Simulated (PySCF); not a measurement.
Fill in the blanks.

(Me)3Hf-NH-SiH3, C3H13HfNSi (singlet state).
Bonds: Hf1–C2, Hf1–C3, Hf1–C4, Hf1–N5, N5–Si6. Hydrogens: H7, H8, H9 on C2; H10, H11, H12 on C3; H13, H14, H15 on C4; H16 on N5; H17, H18, H19 on Si6.

```csv
property,level,value
"rotational constants A, B, C",PBE0-D3(BJ)/def2-SVP,?
dipole moment,CAM-B3LYP/def2-SVPD,?
HOMO energy,CAM-B3LYP/def2-SVPD,-8.61 eV
LUMO energy,CAM-B3LYP/def2-SVPD,0.54 eV
lowest singlet excitation,TDDFT CAM-B3LYP/def2-SVPD,"5.12 eV (242 nm, f = 0.000)"
strongest line among the 10 lowest singlet transitions,TDDFT CAM-B3LYP/def2-SVPD,?
lowest triplet excitation (Tamm–Dancoff),TDA CAM-B3LYP/def2-SVPD,4.84 eV
static isotropic polarisability,CAM-B3LYP/def2-SVPD,117.3 au
13C chemical shifts (computed TMS as zero) by class,GIAO PBE0/pcSseg-1 (def2-TZVP on Hf),?
1H chemical shifts (computed TMS as zero) by class,GIAO PBE0/pcSseg-1 (def2-TZVP on Hf),"4.86 (H17/H18/H19), 3.86 (H16), 0.54 (H7/H8/H9/H10/H11/H12/H13/H14/H15) ppm"
```

Electronic properties: PySCF, gas phase, density fitting. Geometry: PBE0-D3(BJ)/def2-SVP; no solvent or vibrations. Atoms past krypton carry effective core potentials; spin–orbit coupling is left out. Atoms bound to Hf lack the heavy atom's spin–orbit term in their shielding, so their NMR values are less reliable. NMR classes are plain means over equivalent atoms (diastereotopic ones count apart unless rotation or inversion swaps them), as if these changed places fast; in this geometry the members of some classes differ.

Q: Give the rotational constants A, B, C.

A: 2.299, 0.968, 0.965 GHz.

Q: The 13C chemical shifts (computed TMS as zero) by class?

A: 31.1 (C2/C3/C4) ppm.

Q: The dipole moment?

A: 1.17 D.

Q: What is the strongest line among the 10 lowest singlet transitions?

A: S4 at 5.56 eV (223 nm, f = 0.003).

The principal polarisabilities are 109.8, 112.1 and 130.0 au; their mean is the isotropic value. In atomic units the dipole is 0.46 e·bohr (1 au = 2.5417 D). In wavenumbers S1 is 41300 cm⁻¹ (1 eV = 8065.54 cm⁻¹). With B = h/(8π²I), that is 505.379 GHz u Å² over I, the principal moments of inertia are 219.8, 522.1 and 523.9 u Å² (most abundant isotopes); the inertial defect Ic − Ia − Ib is -218.0 u Å² (zero for a rigid planar frame, negative otherwise). No computed singlet falls in the visible range (750 to 380 nm, 1.65 to 3.26 eV); S1 lies 1.86 eV above its blue end.

Wall-clock times with 19 atoms in the input: PBE0/pcSseg-1 Hf:def2-TZVP NMR shielding, 44 s; TDDFT CAM-B3LYP/def2-SVPD, 81 s; PBE0-D3(BJ)/def2-SVP geometry optimisation, 4 min. They ran on one thread of Arm Neoverse V1. Each time covers all that its run computed. The hosts were shared with other jobs, which can slow a run.
